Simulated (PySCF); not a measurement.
PySCF job for Zn(Br)(SiH3) (BrH₃SiZn), SMILES [Br][Zn][SiH3], B3LYP/def2-TZVPD. The structure is a stationary point at PBE-D3(BJ)/def2-SVP. The structure was generated by enumeration; whether it is a known compound was not checked.

```python
import numpy as np
from pyscf import gto, scf, dft, lo
from pyscf.data import radii
from pyscf.prop.polarizability import rks as pol

mol = gto.M(
    atom='''
    Zn    0.00000000   -0.00000000    0.45951279
    Br   -0.00000000    0.00000000   -1.80423155
    Si   -0.00000000   -0.00000000    2.80872199
    H     1.21861399   -0.70356711    3.34687087
    H    -1.21861400   -0.70356711    3.34687087
    H     0.00000001    1.40713424    3.34687087
    ''',
    basis='def2-TZVPD',
    charge=0,
    spin=0,
    symmetry=True,
    max_memory=1600,
    verbose=4,
)
mf = dft.RKS(mol, xc='b3lyp').density_fit(auxbasis='def2-universal-jkfit')
mf.grids.level = 3
mf.conv_tol = 1e-10
mf.max_cycle = 100
mf.kernel()
mf.analyze()

# [left out here: the lines that compute and print the populations, bond orders and multipoles]
```

It prints:

```
[...]
MO #96 (A' #65), energy= 0.502100760179543 occ= 0
MO #97 (A' #66), energy= 0.585443826727174 occ= 0
MO #98 (A' #67), energy= 0.625419014584119 occ= 0
MO #99 (A" #32), energy= 0.626847327459461 occ= 0
MO #100 (A' #68), energy= 0.626847328977308 occ= 0
MO #101 (A' #69), energy= 0.644289442053363 occ= 0
MO #102 (A" #33), energy= 0.6442896055593 occ= 0
MO #103 (A' #70), energy= 0.698022053484268 occ= 0
MO #104 (A' #71), energy= 0.725877816920294 occ= 0
MO #105 (A" #34), energy= 0.985015568683055 occ= 0
MO #106 (A' #72), energy= 0.989051127234935 occ= 0
MO #107 (A" #35), energy= 1.02373436221002 occ= 0
MO #108 (A' #73), energy= 1.02373444855975 occ= 0
MO #109 (A' #74), energy= 1.03294083337856 occ= 0
MO #110 (A' #75), energy= 1.12138628429643 occ= 0
MO #111 (A" #36), energy= 1.12138684028672 occ= 0
MO #112 (A" #37), energy= 1.13669965713923 occ= 0
MO #113 (A' #76), energy= 1.13670002072077 occ= 0
MO #114 (A' #77), energy= 1.17681297986072 occ= 0
MO #115 (A" #38), energy= 1.21606688962767 occ= 0
MO #116 (A' #78), energy= 1.21606695018158 occ= 0
MO #117 (A' #79), energy= 1.22399370609065 occ= 0
MO #118 (A" #39), energy= 1.22399388076014 occ= 0
MO #119 (A' #80), energy= 1.29473752749712 occ= 0
MO #120 (A" #40), energy= 1.33281513410708 occ= 0
MO #121 (A' #81), energy= 1.33281522450923 occ= 0
MO #122 (A' #82), energy= 1.37853042013245 occ= 0
MO #123 (A" #41), energy= 1.50054692315458 occ= 0
MO #124 (A' #83), energy= 1.50054698189146 occ= 0
MO #125 (A" #42), energy= 1.5102283584431 occ= 0
MO #126 (A' #84), energy= 1.51022836579845 occ= 0
MO #127 (A" #43), energy= 1.5369358798485 occ= 0
MO #128 (A' #85), energy= 1.53693605695247 occ= 0
MO #129 (A" #44), energy= 1.53867822928822 occ= 0
MO #130 (A' #86), energy= 1.53867842291381 occ= 0
MO #131 (A' #87), energy= 1.55110568922873 occ= 0
MO #132 (A" #45), energy= 1.55110573936542 occ= 0
MO #133 (A' #88), energy= 1.57542103237362 occ= 0
MO #134 (A' #89), energy= 1.70631249892724 occ= 0
MO #135 (A" #46), energy= 1.70631252343873 occ= 0
MO #136 (A' #90), energy= 1.75866569507697 occ= 0
MO #137 (A" #47), energy= 1.75866570351246 occ= 0
MO #138 (A' #91), energy= 1.76472029860586 occ= 0
MO #139 (A' #92), energy= 1.84066912386671 occ= 0
MO #140 (A' #93), energy= 1.87010361482655 occ= 0
MO #141 (A" #48), energy= 1.87010380441559 occ= 0
MO #142 (A' #94), energy= 1.94150333361532 occ= 0
MO #143 (A' #95), energy= 1.97338043282567 occ= 0
MO #144 (A" #49), energy= 1.973380474758 occ= 0
MO #145 (A" #50), energy= 1.99350594915968 occ= 0
MO #146 (A' #96), energy= 2.21081696601954 occ= 0
MO #147 (A' #97), energy= 2.35605458068893 occ= 0
MO #148 (A" #51), energy= 2.35605461110357 occ= 0
MO #149 (A' #98), energy= 2.40089808390558 occ= 0
MO #150 (A' #99), energy= 2.47459725083083 occ= 0
MO #151 (A" #52), energy= 2.47459764223557 occ= 0
MO #152 (A' #100), energy= 2.68376862219866 occ= 0
MO #153 (A' #101), energy= 2.78436385893058 occ= 0
MO #154 (A' #102), energy= 2.90353426005881 occ= 0
MO #155 (A" #53), energy= 2.90353449593827 occ= 0
MO #156 (A' #103), energy= 4.08720428722035 occ= 0
MO #157 (A" #54), energy= 4.12398261934093 occ= 0
MO #158 (A' #104), energy= 4.12399443851969 occ= 0
MO #159 (A' #105), energy= 4.18950270302994 occ= 0
MO #160 (A" #55), energy= 4.18950270790694 occ= 0
MO #161 (A' #106), energy= 4.28232234182518 occ= 0
MO #162 (A' #107), energy= 4.76572679878697 occ= 0
MO #163 (A" #56), energy= 4.76572947012586 occ= 0
MO #164 (A" #57), energy= 4.89622566322105 occ= 0
MO #165 (A' #108), energy= 4.89622567846827 occ= 0
MO #166 (A' #109), energy= 5.31234909292571 occ= 0
MO #167 (A" #58), energy= 6.23759957758675 occ= 0
MO #168 (A' #110), energy= 6.23759968917984 occ= 0
MO #169 (A' #111), energy= 6.31235358435521 occ= 0
MO #170 (A" #59), energy= 6.4629316960033 occ= 0
MO #171 (A' #112), energy= 6.46295775857223 occ= 0
MO #172 (A" #60), energy= 6.46672802650908 occ= 0
MO #173 (A' #113), energy= 6.46673980682688 occ= 0
MO #174 (A" #61), energy= 6.48016641447721 occ= 0
MO #175 (A' #114), energy= 6.48016641591446 occ= 0
MO #176 (A' #115), energy= 6.55430386386621 occ= 0
MO #177 (A' #116), energy= 7.49053413907833 occ= 0
MO #178 (A' #117), energy= 10.4769000540097 occ= 0
 ** Mulliken pop on meta-lowdin orthogonal AOs  **
 ** Mulliken pop  **
pop of  0 Zn 1s           1.99998
pop of  0 Zn 2s           1.99973
pop of  0 Zn 3s           1.99926
pop of  0 Zn 4s           0.95524
pop of  0 Zn 5s           0.01203
pop of  0 Zn 6s           0.00131
pop of  0 Zn 2px          1.99997
pop of  0 Zn 2py          1.99997
pop of  0 Zn 2pz          1.99997
pop of  0 Zn 3px          1.99994
pop of  0 Zn 3py          1.99994
pop of  0 Zn 3pz          1.99994
pop of  0 Zn 4px          0.01321
pop of  0 Zn 4py          0.01321
pop of  0 Zn 4pz          0.01836
pop of  0 Zn 5px          0.00302
pop of  0 Zn 5py          0.00302
pop of  0 Zn 5pz          0.02042
pop of  0 Zn 6px          0.00053
pop of  0 Zn 6py          0.00053
pop of  0 Zn 6pz          0.00021
pop of  0 Zn 7px          0.00005
pop of  0 Zn 7py          0.00005
pop of  0 Zn 7pz          0.00033
pop of  0 Zn 3dxy         1.99860
pop of  0 Zn 3dyz         1.99423
pop of  0 Zn 3dz^2        1.96866
pop of  0 Zn 3dxz         1.99423
pop of  0 Zn 3dx2-y2      1.99860
pop of  0 Zn 4dxy         0.00023
pop of  0 Zn 4dyz         0.00118
pop of  0 Zn 4dz^2        0.00169
pop of  0 Zn 4dxz         0.00118
pop of  0 Zn 4dx2-y2      0.00023
pop of  0 Zn 5dxy         0.00105
pop of  0 Zn 5dyz         0.00172
pop of  0 Zn 5dz^2        0.00158
pop of  0 Zn 5dxz         0.00172
pop of  0 Zn 5dx2-y2      0.00105
pop of  0 Zn 6dxy         0.00007
pop of  0 Zn 6dyz         0.00044
pop of  0 Zn 6dz^2        0.00065
pop of  0 Zn 6dxz         0.00044
pop of  0 Zn 6dx2-y2      0.00007
pop of  0 Zn 4f-3         0.00000
pop of  0 Zn 4f-2         0.00000
pop of  0 Zn 4f-1         0.00000
pop of  0 Zn 4f+0         0.00000
pop of  0 Zn 4f+1         0.00000
pop of  0 Zn 4f+2         0.00000
pop of  0 Zn 4f+3         0.00000
pop of  1 Br 1s           1.99997
pop of  1 Br 2s           1.99927
pop of  1 Br 3s           1.99907
pop of  1 Br 4s           1.96768
pop of  1 Br 5s           0.00645
pop of  1 Br 6s           0.00177
pop of  1 Br 7s           0.00095
pop of  1 Br 2px          1.99998
pop of  1 Br 2py          1.99998
pop of  1 Br 2pz          1.99998
pop of  1 Br 3px          1.99976
pop of  1 Br 3py          1.99976
pop of  1 Br 3pz          1.99971
pop of  1 Br 4px          1.96781
pop of  1 Br 4py          1.96781
pop of  1 Br 4pz          1.71294
pop of  1 Br 5px          0.00351
pop of  1 Br 5py          0.00351
pop of  1 Br 5pz          0.00269
pop of  1 Br 6px          0.00036
pop of  1 Br 6py          0.00036
pop of  1 Br 6pz          0.00160
pop of  1 Br 7px          0.00009
pop of  1 Br 7py          0.00009
pop of  1 Br 7pz          0.00048
pop of  1 Br 3dxy         1.99994
pop of  1 Br 3dyz         1.99992
pop of  1 Br 3dz^2        1.99991
pop of  1 Br 3dxz         1.99992
pop of  1 Br 3dx2-y2      1.99994
pop of  1 Br 4dxy         0.00009
pop of  1 Br 4dyz         0.00410
pop of  1 Br 4dz^2        0.00981
pop of  1 Br 4dxz         0.00410
pop of  1 Br 4dx2-y2      0.00009
pop of  1 Br 5dxy         0.00002
pop of  1 Br 5dyz         0.00139
pop of  1 Br 5dz^2        0.00064
pop of  1 Br 5dxz         0.00139
pop of  1 Br 5dx2-y2      0.00002
pop of  1 Br 6dxy         0.00001
pop of  1 Br 6dyz         0.00044
pop of  1 Br 6dz^2        0.00110
pop of  1 Br 6dxz         0.00044
pop of  1 Br 6dx2-y2      0.00001
pop of  1 Br 7dxy         0.00000
pop of  1 Br 7dyz         0.00005
pop of  1 Br 7dz^2        0.00109
pop of  1 Br 7dxz         0.00005
pop of  1 Br 7dx2-y2      0.00000
pop of  1 Br 4f-3         0.00000
pop of  1 Br 4f-2         0.00001
pop of  1 Br 4f-1         0.00039
pop of  1 Br 4f+0         0.00114
pop of  1 Br 4f+1         0.00039
pop of  1 Br 4f+2         0.00001
pop of  1 Br 4f+3         0.00000
pop of  2 Si 1s           1.99999
pop of  2 Si 2s           1.99964
pop of  2 Si 3s           1.22171
pop of  2 Si 4s           0.00526
pop of  2 Si 5s           0.00164
pop of  2 Si 6s           0.00104
pop of  2 Si 2px          1.99984
pop of  2 Si 2py          1.99984
pop of  2 Si 2pz          1.99984
pop of  2 Si 3px          0.85571
pop of  2 Si 3py          0.85571
pop of  2 Si 3pz          1.10581
pop of  2 Si 4px          0.00592
pop of  2 Si 4py          0.00592
pop of  2 Si 4pz          0.00293
pop of  2 Si 5px          0.00057
pop of  2 Si 5py          0.00057
pop of  2 Si 5pz          0.00120
pop of  2 Si 6px          0.00007
pop of  2 Si 6py          0.00007
pop of  2 Si 6pz          0.00007
pop of  2 Si 3dxy         0.00581
pop of  2 Si 3dyz         0.00274
pop of  2 Si 3dz^2        0.01973
pop of  2 Si 3dxz         0.00274
pop of  2 Si 3dx2-y2      0.00581
pop of  2 Si 4dxy         0.00100
pop of  2 Si 4dyz         0.00218
pop of  2 Si 4dz^2        0.00050
pop of  2 Si 4dxz         0.00218
pop of  2 Si 4dx2-y2      0.00100
pop of  2 Si 5dxy         0.00026
pop of  2 Si 5dyz         0.00049
pop of  2 Si 5dz^2        0.00158
pop of  2 Si 5dxz         0.00049
pop of  2 Si 5dx2-y2      0.00026
pop of  2 Si 4f-3         0.00090
pop of  2 Si 4f-2         0.00006
pop of  2 Si 4f-1         0.00022
pop of  2 Si 4f+0         0.00258
pop of  2 Si 4f+1         0.00022
pop of  2 Si 4f+2         0.00006
pop of  2 Si 4f+3         0.00000
pop of  3 H 1s            1.06350
pop of  3 H 2s            0.00266
pop of  3 H 3s            0.00050
pop of  3 H 2px           0.00195
pop of  3 H 2py           0.00086
pop of  3 H 2pz           0.00065
pop of  3 H 3px           0.00076
pop of  3 H 3py           0.00069
pop of  3 H 3pz           0.00042
pop of  4 H 1s            1.06350
pop of  4 H 2s            0.00266
pop of  4 H 3s            0.00050
pop of  4 H 2px           0.00195
pop of  4 H 2py           0.00086
pop of  4 H 2pz           0.00065
pop of  4 H 3px           0.00076
pop of  4 H 3py           0.00069
pop of  4 H 3pz           0.00042
pop of  5 H 1s            1.06350
pop of  5 H 2s            0.00266
pop of  5 H 3s            0.00050
pop of  5 H 2px           0.00031
pop of  5 H 2py           0.00250
pop of  5 H 2pz           0.00065
pop of  5 H 3px           0.00066
pop of  5 H 3py           0.00079
pop of  5 H 3pz           0.00042
 [note: PySCF takes these on meta-Lowdin orbitals]
 ** Mulliken atomic charges  **
charge of    0Zn =      0.99215
charge of    1Br =     -0.66203
charge of    2Si =     -0.11419
charge of    3H =     -0.07198
charge of    4H =     -0.07198
charge of    5H =     -0.07198
Dipole moment(X, Y, Z, Debye): -0.00000, -0.00000,  2.02462
Mulliken charges [ 2.000e-04 -1.637e-01  5.022e-01 -1.129e-01 -1.129e-01 -1.129e-01] spin [0. 0. 0. 0. 0. 0.]
lowdin charges [ 0.2377 -0.1025  0.3404 -0.1585 -0.1585 -0.1585] spin [0. 0. 0. 0. 0. 0.]
meta_lowdin charges [ 0.9921 -0.662  -0.1142 -0.072  -0.072  -0.072 ] spin [0. 0. 0. 0. 0. 0.]
IAO charges [ 1.0913 -0.7139 -0.0774 -0.1    -0.1    -0.1   ] spin [0. 0. 0. 0. 0. 0.]
bond order Zn1-Br2: Mayer 1.001, Wiberg (Lowdin) 1.746
bond order Zn1-Si3: Mayer 0.810, Wiberg (Lowdin) 0.945
bond order Br2-Si3: Mayer 0.077, Wiberg (Lowdin) 0.217
bond order Zn1-H4: Mayer 0.040, Wiberg (Lowdin) 0.131
bond order Si3-H4: Mayer 0.960, Wiberg (Lowdin) 1.015
bond order Zn1-H5: Mayer 0.040, Wiberg (Lowdin) 0.131
bond order Si3-H5: Mayer 0.960, Wiberg (Lowdin) 1.015
bond order H4-H5: Mayer 0.019, Wiberg (Lowdin) 0.135
bond order Zn1-H6: Mayer 0.040, Wiberg (Lowdin) 0.131
bond order Si3-H6: Mayer 0.960, Wiberg (Lowdin) 1.015
bond order H4-H6: Mayer 0.019, Wiberg (Lowdin) 0.135
bond order H5-H6: Mayer 0.019, Wiberg (Lowdin) 0.135
dipole / D [-0.     -0.      2.0246] traceless quadrupole (Buckingham) / D A [[ 3.1287  0.     -0.    ]
 [ 0.      3.1287 -0.    ]
 [-0.     -0.     -6.2575]]
ESP charges [ 0.4438 -0.3329 -0.0162 -0.0315 -0.0315 -0.0318]
Isotropic polarizability 84.4703247112
Polarizability anisotropy 54.8439939642
```

Self-consistency was reached.

Cost: roughly 50 core-seconds.
